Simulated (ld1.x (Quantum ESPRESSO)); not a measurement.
# Plane-wave convergence, RRKJ potential for U (Z = 92)

| Quantity | Value |
| --- | --- |
| Element | U |
| Generator | ld1.x (Quantum ESPRESSO) 7.5 |
| Type | norm-conserving RRKJ (Kleinman–Bylander form) |
| Functional | PBE |
| Relativity | scalar-relativistic |
| Frozen core | [Xe] 4f14 5d10 6s2 |
| Valence charge | 12 |
| Reference configuration | 5f3 6p6 6d1 7s1.5 7p0.5 |
| Partial waves | 6p (bound): rc 3.00 bohr; 6d (bound): rc 3.45 bohr; 5f (bound): rc 1.75 bohr; 7s (bound): rc 3.60 bohr |
| Local potential | the s channel |
| Core correction | Bessel-smoothed model core inside 1.25 bohr |

Occupied shells without a wave of their own: 7p. They enter only through the test configuration that unscreens the potential, and ld1.x also counts them in the model core charge.

The pseudo-atom Hamiltonian at the reference potential is diagonalised in spherical Bessel functions j_l(qr) that vanish at 20 bohr, with q² up to the cutoff. All-electron valence levels (Ry): 6p -1.7607, 7p -0.1095, 6d -0.2116, 5f -0.2974, 7s -0.3439.

Task: How do the lowest levels (Ry) of each channel move with the cutoff, and are there ghosts?

Result:

| cutoff (Ry) | p #1 | p #2 | p #3 | d #1 | f #1 | s #1 | s #2 | Σ f·Δε (mRy) |
| --- | --- | --- | --- | --- | --- | --- | --- | --- |
| 8 | -1.7489 | -0.0922 | 0.0372 | -0.2083 | 0.0757 | -0.3434 | -0.0212 | 1194.5 |
| 15 | -1.7607 | -0.0922 | 0.0372 | -0.2116 | 0.0757 | -0.3438 | -0.0213 | 1119.7 |
| 30 | -1.7607 | -0.0922 | 0.0372 | -0.2117 | 0.0755 | -0.3439 | -0.0213 | 1118.8 |
| 45 | -1.7607 | -0.0922 | 0.0372 | -0.2117 | -0.1718 | -0.3439 | -0.0213 | 376.8 |
| 70 | -1.7607 | -0.0922 | 0.0372 | -0.2117 | -0.2970 | -0.3439 | -0.0213 | 1.4 |
| 100 | -1.7607 | -0.0922 | 0.0372 | -0.2117 | -0.2974 | -0.3439 | -0.0213 | 0.1 |
| 400 | -1.7607 | -0.0922 | 0.0372 | -0.2117 | -0.2974 | -0.3439 | -0.0213 | 0.0 |

Result: no extra level below or beside the all-electron valence levels (p, d, f, s tested); 10 mRy is reached at 70 Ry and 1 mRy at 80 Ry.

ld1.x takes every shell without a wave as core, so the model core holds the 7p electrons as well and exchange and correlation see them twice. This cancels in the reference configuration, but the file is broken for other ones, and its errors say nothing about a proper core correction.

Time and hardware: the run behind this took 3.1 s (wall time) on one thread (processor not recorded).
